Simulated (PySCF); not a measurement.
## Bonding in Ag(CO)(vinyl)

Species: Ag(CO)(vinyl), C3H3AgO (singlet state).
Structure used (PBE0-D3(BJ)/def2-SVP), in Å, numbered top down from 1:
```xyz
8
C3H3AgO angstrom
Ag    -0.2290   -0.3313    1.0835
C     -0.6443   -0.1976    3.0762
O     -0.8781   -0.1182    4.1757
C      0.1883   -0.4710   -0.9243
C      0.3742    0.5615   -1.7621
H      0.2755   -1.4690   -1.3810
H      0.3156    1.6076   -1.4386
H      0.5977    0.4181   -2.8294
```

Bond orders from the PBE0/pcSseg-1 (def2-TZVP on Ag) density (PySCF). Isolated species at its PBE0-D3(BJ)/def2-SVP geometry, gas phase. Atoms past krypton carry effective core potentials; spin–orbit coupling is left out.

Give the Mayer order of every bond between heavy atoms, beside its length.

```
  bond  length (Å)  Mayer order
Ag1–C2       2.040        0.606
Ag1–C4       2.055        0.877
 C2–O3       1.127        2.415
 C4–C5       1.343        1.957
```

Bonds between the same two heavy elements. Ag–C: lowest Ag1–C2 (0.606, 2.040 Å), highest Ag1–C4 (0.877, 2.055 Å); in 1 of the 1 pairs the longer bond (by over 0.003 Å) has the higher order (by 0.02 or more).

And the bonds to hydrogen?

C–H: 0.94 to 0.95 (3 bonds).

Sum the orders of all bonds at each heavy atom with more than one neighbour.

Ag1 1.483, C2 3.021, C4 3.772, C5 3.855. Orders between atoms that aren't bonded are not in these sums.

The Mayer order sums products of elements of PS (density times overlap matrix) between the two atoms' basis functions, so it depends on the basis set.

These values come from a run that also computed NMR shieldings. On one thread of an Arm Neoverse V2, shared host, this took 11 s (grids of density and orbitals included).
